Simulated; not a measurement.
Reactions of `CC[BH][AlH][CH3]`.

Gas-phase electronic energies from the program, PBE0-D4/def2-TZVP geometries. CCSD(T)/CBS is the MP2 limit (def2-TZVPP, def2-QZVPP) plus CCSD(T) − MP2 in def2-TZVPP, frozen cores. This one scheme is used for every species. For Ge, Se outer-core shells are correlated without core-valence functions, which leaves a few kJ/mol of doubt a bond. Scalar relativity is left out up to krypton. One conformer a species, not always the lowest.

**Question.** Order these by ΔE at CCSD(T)/CBS, lowest first. (An estimate is asked.)
A. `CC[BH][AlH][CH3]` + `OC(F)F` → `CCOC(F)F` + `[BH2][AlH][CH3]`
B. `CC[BH][AlH][CH3]` + CH₃NH₂ → `CCBNC` + `[CH3][AlH2]`
C. `CC[BH][AlH][CH3]` + H₂Se → `CCB[SeH]` + `[CH3][AlH2]`
D. `CC[BH][AlH][CH3]` + `CNC=N` → `C/N=C/NC` + `CC[BH][AlH2]`
E. `CC[BH][AlH][CH3]` + `CCCl` → `CCCCCl` + `[BH2][AlH][CH3]`
F. `CC[BH][AlH][CH3]` + `BOB[SiH3]` → `B[O][AlH][CH3]` + `CCBB[SiH3]`
G. `CC[BH][AlH][CH3]` + H₂O → `CCBO` + `[CH3][AlH2]`
H. `CC[BH][AlH][CH3]` + `B[CH2][GeH3]` → `BBCC` + `[CH3][AlH][CH2][GeH3]`

**Answer.** B (-45.6 kcal/mol), G (-42.1 kcal/mol), C (-31.4 kcal/mol), F (-20.9 kcal/mol), H (-4.7 kcal/mol), E (+7.3 kcal/mol), D (+12.8 kcal/mol), A (+17.1 kcal/mol).

Largest T1 diagnostic: 0.013, for `BOB[SiH3]`.

Wall times of runs on species here (3 to 15 atoms): PBE0-D4/def2-TZVPP single point (22 runs), 0.2 to 5.5 s each; PBE0-D4/def2-TZVP vibrational analysis (17 runs), 0.8 s to 4 min each. They ran on 2 to 4 threads of various AMD EPYC, Arm Neoverse and Intel Xeon processors (where recorded). Some hosts were shared, and the program was a development build.
